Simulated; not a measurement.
Reaction (redistribution): `[SiH3][GeH2][SH]` + `FC(F)[SiH3]` → `F[CH](F)[GeH2][SiH3]` + `[SiH3]S`

Computed with an electronic-structure code on PBE0-D4/def2-TZVP structures; ΔE is electronic, products minus reactants. CCSD(T)/CBS adds triple-zeta CCSD(T) − MP2 to the extrapolated MP2 energy (def2 sets, frozen cores). DFT in def2-TZVPP. B3LYP here is the variant with VWN-RPA as its local correlation; programs differ in this. For Ge outer-core shells are correlated without core-valence functions, which leaves a few kJ/mol of doubt a bond. Scalar relativity is left out up to krypton. One conformer a species, not always the lowest.

`[SiH3][GeH2][SH]`:

```xyz
9

Si    1.401   -0.267    0.714
Ge   -0.448    0.326   -0.661
S    -2.267   -0.423    0.394
H     1.252    0.363    2.051
H     2.656    0.213    0.079
H     1.458   -1.744    0.865
H    -0.362   -0.327   -2.054
H    -0.560    1.851   -0.848
H    -3.131    0.007   -0.540
```

`FC(F)[SiH3]`:

Cartesian coordinates in Å:
```
F -1.347 0.830 1.066
C -0.073 0.764 0.576
F 0.765 0.599 1.641
Si 0.094 -0.719 -0.632
H 0.154 1.741 0.132
H -0.842 -0.500 -1.762
H -0.243 -1.960 0.105
H 1.492 -0.755 -1.126
```

`F[CH](F)[GeH2][SiH3]`:

Cartesian coordinates in Å:
```
F -1.388 0.858 -1.632
C -0.333 1.427 -0.984
F -0.839 2.148 0.056
Ge 0.897 0.005 -0.297
Si -0.309 -1.413 1.184
H 0.136 2.134 -1.677
H 2.067 0.724 0.396
H 1.438 -0.748 -1.525
H -1.445 -2.040 0.461
H -0.821 -0.619 2.329
H 0.598 -2.476 1.689
```

`[SiH3]S`:

```xyz
6

Si    0.244   -0.461   -0.083
S    -1.204    1.080   -0.395
H     1.626    0.033   -0.304
H    -0.088   -1.502   -1.084
H     0.152   -1.027    1.287
H    -0.730    1.877    0.578
```

Task: Is it downhill or uphill in electronic energy at CCSD(T)/CBS, and by how much? (An estimate is asked.)

Result: The calculation gave: Downhill: ΔE = -7.8 kJ/mol.

Task: What do these levels give: PBE0-D4, ωB97M-V, B2PLYP, B3LYP, HF/def2-TZVPP, MP2/def2-TZVPP? (Estimate.)

Result: Computed: PBE0-D4 -6.8, ωB97M-V -7.1, B2PLYP -6.0, B3LYP -4.7, HF/def2-TZVPP -0.5, MP2/def2-TZVPP -8.7 kJ/mol.

Largest T1 diagnostic among the species: 0.012.

In def2-TZVPP, CCSD(T) changes the Hartree–Fock value by −7.8 kJ/mol (the triples alone add −0.6 kJ/mol) and MP2 changes it by −8.3 kJ/mol.

Wall-clock times of runs on species here (6 to 11 atoms): PBE0-D4/def2-TZVPP single point (4 runs), 2.3 to 6 s each on 2 threads; wB97M-V/def2-TZVPP single point (4 runs), 6.5 to 19 s each on 2 threads; PBE0-D4/def2-TZVP relaxation (4 runs), 7.5 to 30 s each on 2 threads, plus one NVIDIA H100 GPU for one of the runs; PBE0-D4/def2-TZVP vibrational analysis (3 runs), 28 s to 2.8 min each on 2 threads. They ran on various AMD EPYC and Intel Xeon processors (where recorded). Some hosts and some GPUs were shared, so the times are rough. The program was a development build.
